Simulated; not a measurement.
Species: Tm2+. Configuration: [Xe] 4f12 6s1 (not the ground configuration).

Method: scalar-relativistic Kohn-Sham, BLYP, spin-polarised, spherical densities, finite nucleus; open shells are filled with parallel spins first (spin-orbit coupling, left out, can overturn this in heavy ions); Fermi nuclear charge, rms radius 5.2256 fm; computed with a radial shooting solver on a logarithmic mesh with Libxc functionals.

Energy parts (eV):
| part | energy |
|---|---|
| total | -369150.51 |
| kinetic | 401174.31 |
| electron-nucleus | -905650.67 |
| Hartree | 143086.17 |
| exchange-correlation | -7760.31 |

Orbitals (lengths in bohr, moments of r in powers of bohr; <r^-3> diverges for s and p1/2):
orbital  occ.  eigenvalue (eV)  <r^-3>
1s up       1        -59305.62       -
1s down     1        -59305.60       -
2s up       1        -10026.48       -
2s down     1        -10026.44       -
2p up       3        -8857.183   15130
2p down     3        -8857.155   15130
3s up       1        -2272.938       -
3s down     1        -2272.017       -
3p up       3        -1918.778    3279
3p down     3        -1917.857    3281
3d up       5        -1480.932   433.1
3d down     5        -1480.226   433.4
4s up       1        -467.9962       -
4s down     1        -466.0761       -
4p up       3        -351.4620   744.8
4p down     3        -349.5788   744.1
4d up       5        -196.6159   82.90
4d down     5        -194.7742   82.77
5s up       1         -74.9518       -
5s down     1         -74.0479       -
5p up       3         -47.3735   98.32
5p down     3         -46.6586   97.08
4f up       7         -27.1618   12.16
4f down     5         -25.5043   12.02
6s up       1         -17.6438       -
6s down     0         -16.8954       -

The highest occupied level is 6s up at -17.644 eV. The electron density at the nucleus is 1.003e+06 e/bohr^3 (large components only). The density falls to 0.001 e/bohr^3 at r = 4.09 bohr. Summed over all electrons, <r^2> = 43.95 bohr^2, which gives a Langevin (diamagnetic) susceptibility term of -34.8 x 10^-6 cm^3/mol.

Cost: the run behind this took 0.33 s of wall time on one thread (processor not recorded).
